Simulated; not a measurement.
[Ni(dmso-O)(NH3)5]2+ (C2H21N5NiOS²⁺) was relaxed with r2SCAN-D4 (def2-SVP) in these states: charge +2 singlet, charge +2 triplet. The geometries follow in no particular order.

A:

```xyz
31

Ni   -0.8706   -0.6312    0.1607
O     0.9514    0.4161    0.1711
S     1.4639    1.5946   -0.7180
C     2.9862    0.9862   -1.4703
C     2.1754    2.7737    0.4454
H     3.4671    1.8139   -2.0137
H     3.6444    0.5959   -0.6797
H     2.7114    0.1958   -2.1824
H     2.8833    2.2442    1.1005
H     1.3517    3.2103    1.0268
H     2.6797    3.5691   -0.1244
N    -2.6427   -1.8143    0.2936
H    -3.5186   -1.2857    0.3588
H    -2.6593   -2.4313    1.1121
H    -2.7847   -2.4450   -0.5020
N    -1.7608    1.0406    1.1554
H    -2.4254    0.8339    1.9081
H    -2.2394    1.7389    0.5779
H    -0.9977    1.5525    1.6080
N     0.2358   -2.2177   -0.7444
H     1.2190   -1.9729   -0.5910
H     0.1530   -2.3644   -1.7549
H     0.1242   -3.1545   -0.3440
N    -0.1153   -1.2841    2.0516
H     0.0884   -2.2793    2.1838
H    -0.6227   -1.0137    2.8995
H     0.7922   -0.8100    2.1140
N    -1.4818    0.1614   -1.7340
H    -1.3100   -0.4425   -2.5444
H    -1.0153    1.0438   -1.9720
H    -2.4828    0.3762   -1.7922
```

B:

```
atom    x (Å)    y (Å)    z (Å)
 Ni1  -1.5668   0.4964  -0.3690
  O2   1.9065   0.0063   0.4777
  S3   3.3755   0.2097   0.9564
  C4   4.2950   0.6335  -0.5357
  C5   4.0124  -1.4559   1.2261
  H6   5.3625   0.7099  -0.2792
  H7   4.1257  -0.1366  -1.3030
  H8   3.9283   1.6135  -0.8713
  H9   3.8656  -2.0587   0.3174
 H10   3.4573  -1.8793   2.0747
 H11   5.0794  -1.3856   1.4869
 N12  -3.2967  -1.1821   0.6997
 H13  -3.2379  -1.2383   1.7217
 H14  -3.2154  -2.1622   0.4099
 H15  -4.2871  -0.9734   0.5346
 N16  -0.5398   0.8400   1.2266
 H17  -0.8407   0.2618   2.0194
 H18  -0.5652   1.8063   1.5668
 H19   0.4844   0.6179   1.0735
 N20  -2.4368   0.2517  -2.1017
 H21  -1.8450   0.5526  -2.8861
 H22  -3.3253   0.7435  -2.2454
 H23  -2.6572  -0.7347  -2.2804
 N24  -0.2864  -0.8755  -0.8335
 H25  -0.2046  -1.1050  -1.8285
 H26  -0.5183  -1.7602  -0.3678
 H27   0.6838  -0.6350  -0.5102
 N28  -2.7535   1.9752   0.0775
 H29  -3.6984   1.9089  -0.3159
 H30  -2.3951   2.8889  -0.2291
 H31  -2.9065   2.0664   1.0877
```

Judge from the bond lengths which geometry belongs to which state (an estimate).

A is the charge +2 triplet (Ni1–O2 2.102 Å, Ni1–N12 2.135 Å, Ni1–N16 2.139 Å); B is the charge +2 singlet (Ni1–O2 3.608 Å, Ni1–N12 2.637 Å, Ni1–N16 1.928 Å).

The restricted singlet is unstable towards broken spin symmetry in Hartree–Fock (as tested in another run); at r2SCAN-D4/def2-SVP this wasn't settled. At PBE0-D4/def2-TZVP a triplet lies 0.98 eV below the charge +2 singlet. The charge +2 singlet has come apart into loosely held pieces.

Timing: of two timed runs behind this (r2SCAN-D4/def2-SVP relaxation; inputs of 31 atoms), the shorter needed 92 s of wall time and the longer 1.8 min, on one NVIDIA H100 GPU, with 2 threads of AMD EPYC 7R13. Launch command: `dft run in.yaml --threads 2 --pin off --events-out ev --progress --plain --max-ram 22528MiB --backend cuda --devices 0, --max-vram 18GiB`. The hosts and some GPUs were shared with other jobs. The program was a development build.
